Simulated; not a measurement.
Reaction (formal exchange of groups at the Sn–O bond): `CC[O][SnH2][CH3]` + `[SiH3]S` → `[CH3][SnH2][SiH2]S` + `CCO`

Gas-phase electronic energies from the program, PBE0-D4/def2-TZVP geometries. CCSD(T)/CBS is the MP2 limit (def2-TZVPP, def2-QZVPP) plus CCSD(T) − MP2 in def2-TZVPP, frozen cores. DFT in def2-TZVPP. B3LYP here is the variant with VWN-RPA as its local correlation; programs differ in this. def2 core potentials past Kr. For Sn outer-core shells are correlated without core-valence functions, which leaves a few kJ/mol of doubt a bond. One conformer a species, not always the lowest.

`CC[O][SnH2][CH3]`:

```xyz
15

C    -1.677   -1.813    1.102
C    -1.308   -0.891   -0.038
O    -0.106   -0.231    0.272
Sn    0.663    1.054   -1.011
C     2.429    1.712   -0.033
H    -2.610   -2.340    0.888
H    -0.888   -2.552    1.262
H    -1.802   -1.244    2.025
H    -1.211   -1.476   -0.966
H    -2.125   -0.169   -0.204
H     0.943    0.198   -2.470
H    -0.508    2.283   -1.250
H     2.953    2.450   -0.641
H     2.164    2.159    0.924
H     3.084    0.859    0.140
```

`[SiH3]S`:

Z-matrix (Å, degrees):
```
Si
S 1 2.137
H 1 1.485 2 111.6
H 1 1.485 2 111.6 3 -122.0
H 1 1.482 2 104.8 3 119.0
H 2 1.344 1 94.7 3 60.9
```

`[CH3][SnH2][SiH2]S`:

Z-matrix (Å, degrees):
```
C
Sn 1 2.142
H 1 1.090 2 109.9
H 1 1.090 2 110.0 3 -120.2
H 1 1.090 2 109.4 3 119.7
Si 2 2.565 1 109.4 3 -66.9
H 2 1.715 1 109.2 3 174.7
H 2 1.713 1 110.1 3 56.3
S 6 2.150 2 109.8 1 -58.9
H 6 1.487 2 111.3 1 55.2
H 6 1.489 2 112.5 1 176.7
H 9 1.344 6 95.1 2 -54.2
```

`CCO`:

Cartesian coordinates in Å:
```
C -0.090 0.812 0.408
C -0.328 -0.484 -0.336
O 0.860 -1.043 -0.859
H -1.035 1.240 0.754
H 0.404 1.541 -0.238
H 0.541 0.651 1.287
H -0.974 -0.312 -1.200
H -0.844 -1.205 0.314
H 1.465 -1.201 -0.129
```

| level | ΔE (kcal/mol) |
| --- | --- |
| PBE-D4 | -4.5 |
| PBE0-D4 | -4.8 |
| r2SCAN | -1.7 |
| PBE0 | -4.4 |
| B3LYP | -0.6 |
| HF/def2-QZVPP | 2.6 |
| MP2/def2-QZVPP | -0.5 |
| CCSD/CBS(def2) | -0.8 |

Problem. What does CCSD(T)/CBS give? (Estimate.)

Solution. The calculation gave: -0.9 kcal/mol. The listed levels differ from it by -3.6, -3.9, -0.8, -3.5, 0.3, 3.5, 0.4, 0.1 kcal/mol.

Largest T1 diagnostic among the species: 0.012.

In def2-TZVPP, CCSD(T) changes the Hartree–Fock value by −2.8 kcal/mol (the triples alone add −0.1 kcal/mol) and MP2 changes it by −2.7 kcal/mol.

CCSD(T)/CBS has its own doubt, a few kJ/mol and more with outer-core shells, so smaller differences from it don't rank the levels.

Wall times of runs on species here (6 to 15 atoms): PBE-D4/def2-TZVPP single point (4 runs), 1.5 to 16 s each on 2 to 4 threads, plus one NVIDIA H100 GPU for one of the runs; MP2/def2-QZVPP single point (4 runs), 5.5 to 23 s each on 2 to 4 threads, plus one NVIDIA H100 GPU for one of the runs; CCSD(T)/def2-TZVPP single point (4 runs), 8 s to 4 min each on 2 to 4 threads, plus one NVIDIA H100 GPU for one of the runs; PBE0-D4/def2-TZVP vibrational analysis (2 runs), 28 to 63 s each on 2 threads. They ran on AMD EPYC 7R13 or Arm Neoverse V2 (where recorded). Some hosts and some GPUs were shared with other jobs. The program was a development build.
